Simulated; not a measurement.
Reactions of C$_{2}$H$_{4}$AlBr, SMILES `[Br][Al]1[CH2][CH2]1`.

Program: an electronic-structure code. Geometries: PBE0-D4/def2-TZVP. ΔE: electronic, gas phase. CBS: MP2 limit from def2 TZ/QZ plus the TZ coupled-cluster correction, frozen cores. This one scheme is used for every species. Elements past krypton have def2 core potentials. For Br, I, Sn outer-core shells are correlated without core-valence functions, which leaves a few kJ/mol of doubt a bond. Scalar relativity is left out up to krypton. One conformer a species, not always the lowest. Close contacts that the SMILES don't draw, and that count in the energies: Al···I 2.87 Å in `I[CH2][Al]1[CH2][CH2]1`.

```json
{"reaction": "`[Br][Al]1[CH2][CH2]1` + `[NH2][SnH2][Cl]` → `[NH2][Al]1[CH2][CH2]1` + `[Cl][SnH2][Br]`", "MP2/CBS(def2) (kJ/mol)": "-28", "CCSD(T)/CBS(def2) (kJ/mol)": "-27"}
{"reaction": "`[Br][Al]1[CH2][CH2]1` + `BOC[SiH2]C` → `[CH3][Al]1[CH2][CH2]1` + `BOC[SiH2]Br`", "MP2/CBS(def2) (kJ/mol)": "57", "CCSD(T)/CBS(def2) (kJ/mol)": "59"}
{"reaction": "`[Br][Al]1[CH2][CH2]1` + `C=N` → `N=[CH][Al]1[CH2][CH2]1` + HBr", "MP2/CBS(def2) (kJ/mol)": "179", "CCSD(T)/CBS(def2) (kJ/mol)": "173"}
{"reaction": "`[Br][Al]1[CH2][CH2]1` + `N=[CH][AlH][CH2][SiH3]` → `N=[CH][Al]1[CH2][CH2]1` + `[SiH3][CH2][AlH][Br]`", "MP2/CBS(def2) (kJ/mol)": "-11", "CCSD(T)/CBS(def2) (kJ/mol)": "-10"}
{"reaction": "`[Br][Al]1[CH2][CH2]1` + `FC[SiH2]CI` → `I[CH2][Al]1[CH2][CH2]1` + `FC[SiH2]Br`", "MP2/CBS(def2) (kJ/mol)": "48", "CCSD(T)/CBS(def2) (kJ/mol)": "49"}
```

Largest T1 diagnostic: 0.013, for `BOC[SiH2]C`.

Wall times of runs on species here (2 to 14 atoms): PBE0-D4/def2-TZVP relaxation (15 runs), 2.5 to 49 s each on 2 to 4 threads, plus one NVIDIA H100 GPU for one of the runs; PBE0-D4/def2-TZVP vibrational analysis (9 runs), 3.5 s to 3.7 min each on 2 to 4 threads. They ran on various AMD EPYC, Arm Neoverse and Intel Xeon processors (where recorded). Some hosts and some GPUs were shared, and the program was a development build.
